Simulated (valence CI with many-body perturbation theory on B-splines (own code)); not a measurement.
## Fl99+: electric-dipole lines

Level of theory: relativistic CI+MBPT: five valence electrons over a frozen Dirac-Fock core [Ne], radial functions for each j: 11 s, 11 p, 10 d, 8 f, 5 g, 2 h, with the one-electron correlation potential Σ1 (screened to all orders), the two-electron term Σ2, the three-electron term Σ3, Breit, model QED; selected single and double excitations, second order for the rest, scaled by the run's own slope (own B-spline code, finite nucleus).

No measured spectrum was set against this ion. As an estimate, large intervals hold to a few tenths of a per cent, small ones and those within an open d or f shell to about a per cent. Among the levels kept, up to 4000 cm⁻¹ of a level comes from second order outside the variational space, and about a tenth of that is noise between levels of different J, which matters for small intervals. The start configuration was taken from a lighter ion of the sequence.

Lines 101 to 150 of 541 in falling wavelength, among levels below 608.36 Ry, chosen from the strongest by gf and those to the six lowest levels. Wavelengths and rates use the calculated energies. Electric multipoles are in the length gauge, E1 and E2 with the static RPA response of the core. Weak lines are less certain than strong ones. Lines between different terms over intervals too small for the method are left out, as are lines whose strength nearly cancels. The highest levels of a list are the least certain.

Levels are named by their leading jj configuration (3d3/2^4 stands for four electrons in 3d with j = 3/2), which in mixed levels can hold well under half, so a name can repeat and another be missing. Letters in brackets count levels of one name in rising energy.

| λ vac (Å) | Upper | Lower | A (s⁻¹) | S (a.u.) |
| --- | --- | --- | --- | --- |
| 12.02 | (3s 3p1/2 3p3/2^2 3d5/2) J=5/2 [b] | (3s 3p1/2 3p3/2^3) J=3/2 [a] | 3.60e+12 | 1.86e-02 |
| 12.02 | (3s^2 3p1/2 3d3/2 3d5/2) J=5/2 [a] | (3s^2 3p1/2 3p3/2 3d3/2) J=3/2 [a] | 4.04e+12 | 2.07e-02 |
| 12.01 | (3s^2 3p3/2 3d3/2 3d5/2) J=5/2 [d] | (3s^2 3p3/2^2 3d3/2) J=3/2 [b] | 3.39e+12 | 1.74e-02 |
| 12.01 | (3s^2 3p1/2 3p3/2 3d5/2) J=7/2 [b] | (3s^2 3p1/2 3p3/2^2) J=5/2 | 6.25e+12 | 4.28e-02 |
| 12.01 | (3s 3p1/2^2 3d3/2 3d5/2) J=9/2 | (3s 3p1/2^2 3p3/2 3d3/2) J=7/2 | 3.72e+12 | 3.18e-02 |
| 12.01 | (3s^2 3p3/2^2 3d5/2) J=3/2 | (3s^2 3p3/2^3) J=3/2 | 5.83e+12 | 1.99e-02 |
| 12.00 | (3s^2 3p1/2 3d3/2 3d5/2) J=5/2 [b] | (3s^2 3p1/2 3p3/2 3d3/2) J=5/2 [a] | 1.02e+12 | 5.21e-03 |
| 11.99 | (3s 3p1/2^2 3d5/2^2) J=5/2 | (3s 3p1/2^2 3p3/2 3d5/2) J=7/2 [a] | 7.32e+11 | 3.74e-03 |
| 11.99 | (3s 3p1/2^2 3d3/2 3d5/2) J=3/2 [a] | (3s 3p1/2^2 3p3/2 3d3/2) J=1/2 [a] | 2.73e+12 | 9.29e-03 |
| 11.99 | (3s^2 3p3/2 3d3/2 3d5/2) J=5/2 [c] | (3s^2 3p3/2^2 3d3/2) J=3/2 [a] | 4.70e+12 | 2.40e-02 |
| 11.98 | (3s 3p1/2 3p3/2^2 3d5/2) J=7/2 [d] | (3s 3p1/2 3p3/2^3) J=5/2 | 5.69e+11 | 3.86e-03 |
| 11.98 | (3s^2 3p1/2 3d3/2 3d5/2) J=1/2 | (3s^2 3p1/2 3p3/2 3d3/2) J=1/2 [a] | 3.31e+12 | 5.61e-03 |
| 11.96 | (3s^2 3p1/2 3d5/2^2) J=1/2 | (3s^2 3p1/2 3p3/2 3d5/2) J=1/2 | 2.66e+12 | 4.50e-03 |
| 11.96 | (3s 3p1/2 3p3/2^2 3d5/2) J=5/2 [f] | (3s 3p1/2 3p3/2^3) J=3/2 [b] | 6.15e+12 | 3.11e-02 |
| 11.94 | (3s 3p1/2 3p3/2^2 3d5/2) J=7/2 [e] | (3s 3p1/2 3p3/2^3) J=5/2 | 6.04e+12 | 4.06e-02 |
| 11.94 | (3s 3p1/2^2 3d5/2^2) J=1/2 | (3s 3p1/2^2 3p3/2 3d5/2) J=3/2 [b] | 4.44e+12 | 7.45e-03 |
| 11.93 | (3s^2 3p1/2 3d5/2^2) J=1/2 | (3s^2 3p1/2 3p3/2 3d5/2) J=3/2 [b] | 6.18e+12 | 1.04e-02 |
| 11.93 | (3s^2 3p1/2 3d5/2^2) J=9/2 | (3s^2 3p1/2 3p3/2 3d5/2) J=9/2 | 1.99e+12 | 1.67e-02 |
| 11.93 | (3s^2 3p3/2 3d3/2 3d5/2) J=7/2 [c] | (3s^2 3p3/2^2 3d3/2) J=5/2 | 5.72e+12 | 3.83e-02 |
| 11.92 | (3s^2 3p3/2 3d3/2 3d5/2) J=3/2 [c] | (3s^2 3p3/2^2 3d3/2) J=1/2 | 4.12e+12 | 1.38e-02 |
| 11.92 | (3s^2 3p1/2 3p3/2 3d5/2) J=5/2 [b] | (3s^2 3p1/2 3p3/2^2) J=3/2 | 5.92e+12 | 2.97e-02 |
| 11.92 | (3s^2 3p3/2^2 3d5/2) J=5/2 [b] | (3s^2 3p3/2^3) J=3/2 | 8.20e+12 | 4.11e-02 |
| 11.91 | (3s 3p1/2^2 3d5/2^2) J=1/2 | (3s 3p1/2^2 3p3/2 3d5/2) J=1/2 | 2.30e+12 | 3.84e-03 |
| 11.91 | (3s^2 3p1/2 3d3/2 3d5/2) J=7/2 [b] | (3s^2 3p1/2 3p3/2 3d3/2) J=5/2 [b] | 3.78e+12 | 2.52e-02 |
| 11.90 | (3s 3p1/2 3p3/2^2 3d5/2) J=3/2 [b] | (3s 3p1/2 3p3/2^3) J=3/2 [a] | 1.79e+12 | 5.96e-03 |
| 11.90 | (3s 3p1/2 3p3/2^2 3d5/2) J=3/2 [e] | (3s 3p1/2 3p3/2^3) J=1/2 | 4.82e+12 | 1.60e-02 |
| 11.87 | (3s 3p1/2 3p3/2^2 3d5/2) J=5/2 [e] | (3s 3p1/2 3p3/2^3) J=5/2 | 1.64e+12 | 8.14e-03 |
| 11.87 | (3s^2 3p1/2 3d5/2^2) J=5/2 | (3s^2 3p1/2 3p3/2 3d5/2) J=5/2 [a] | 4.43e+12 | 2.19e-02 |
| 11.85 | (3s^2 3p1/2 3d5/2^2) J=3/2 | (3s^2 3p1/2 3p3/2 3d5/2) J=3/2 [a] | 4.88e+12 | 1.60e-02 |
| 11.85 | (3s 3p1/2^2 3d5/2^2) J=5/2 | (3s 3p1/2^2 3p3/2 3d5/2) J=5/2 | 4.46e+12 | 2.20e-02 |
| 11.84 | (3s^2 3p3/2 3d3/2 3d5/2) J=3/2 [c] | (3s^2 3p3/2^2 3d3/2) J=3/2 [a] | 1.70e+12 | 5.58e-03 |
| 11.83 | (3s 3p1/2^2 3d5/2^2) J=3/2 | (3s 3p1/2^2 3p3/2 3d5/2) J=3/2 [a] | 2.96e+12 | 9.69e-03 |
| 11.82 | (3s^2 3p1/2 3p3/2 3d5/2) J=3/2 [b] | (3s^2 3p1/2 3p3/2^2) J=5/2 | 4.70e+11 | 1.53e-03 |
| 11.82 | (3s^2 3p3/2 3d3/2 3d5/2) J=5/2 [c] | (3s^2 3p3/2^2 3d3/2) J=5/2 | 1.56e+12 | 7.63e-03 |
| 11.81 | (3s^2 3p1/2 3d5/2^2) J=7/2 | (3s^2 3p1/2 3p3/2 3d5/2) J=7/2 [a] | 2.13e+12 | 1.38e-02 |
| 11.81 | (3s 3p1/2^2 3p3/2 3d5/2) J=7/2 [b] | (3s 3p1/2^2 3p3/2^2) J=5/2 | 1.69e+12 | 1.10e-02 |
| 11.80 | (3s 3p1/2 3p3/2^2 3d5/2) J=5/2 [c] | (3s 3p1/2 3p3/2^3) J=3/2 [a] | 2.85e+12 | 1.39e-02 |
| 11.79 | (3s 3p1/2^2 3d5/2^2) J=9/2 | (3s 3p1/2^2 3p3/2 3d5/2) J=9/2 | 1.95e+12 | 1.58e-02 |
| 11.78 | (3s^2 3p3/2 3d3/2 3d5/2) J=9/2 [b] | (3s^2 3p3/2^2 3d3/2) J=7/2 | 6.24e+12 | 5.03e-02 |
| 11.69 | (3s 3p1/2^2 3d3/2 3d5/2) J=5/2 [b] | (3s 3p1/2^2 3p3/2 3d3/2) J=5/2 [a] | 8.96e+11 | 4.23e-03 |
| 11.64 | (3s^2 3p1/2 3p3/2 3d5/2) J=3/2 [b] | (3s^2 3p1/2 3p3/2^2) J=3/2 | 3.98e+09 | 1.24e-05 |
| 11.61 | (3s^2 3p1/2 3p3/2 3d5/2) J=1/2 | (3s^2 3p1/2 3p3/2^2) J=3/2 | 4.47e+11 | 6.91e-04 |
| 8.436 | (3s^2 3p1/2^2 4p3/2) J=3/2 | (3s^2 3p1/2^2 4s) J=1/2 | 3.95e+13 | 4.69e-02 |
| 8.319 | (3s^2 3p1/2^2 4d3/2) J=3/2 | (3s^2 3p1/2^2 4p1/2) J=1/2 | 3.84e+13 | 4.36e-02 |
| 5.438 | (3s^2 3p1/2 3p3/2^2) J=5/2 | (3s^2 3p1/2^2 3d5/2) J=5/2 | 3.73e+09 | 1.78e-06 |
| 4.285 | (3s^2 3p1/2 3p3/2^2) J=5/2 | (3s^2 3p1/2^2 3d3/2) J=3/2 | 9.55e+10 | 2.22e-05 |
| 4.098 | (3s 3p1/2^2 3p3/2 3d3/2) J=7/2 | (3s^2 3p1/2^2 3d5/2) J=5/2 | 2.85e+11 | 7.76e-05 |
| 4.063 | (3s 3p1/2^2 3p3/2 3d3/2) J=3/2 [b] | (3s^2 3p1/2^2 3d5/2) J=5/2 | 3.19e+10 | 4.23e-06 |
| 4.058 | (3s^2 3p1/2 3d3/2^2) J=5/2 | (3s^2 3p1/2^2 3d5/2) J=5/2 | 3.34e+10 | 6.60e-06 |
| 3.996 | (3s 3p1/2^2 3p3/2 3d3/2) J=5/2 [b] | (3s^2 3p1/2^2 3d5/2) J=5/2 | 1.29e+10 | 2.44e-06 |

Run time: a run of the calculation behind this took 2.8 min of wall time on one thread of Arm Neoverse V1. The host was shared with other jobs.
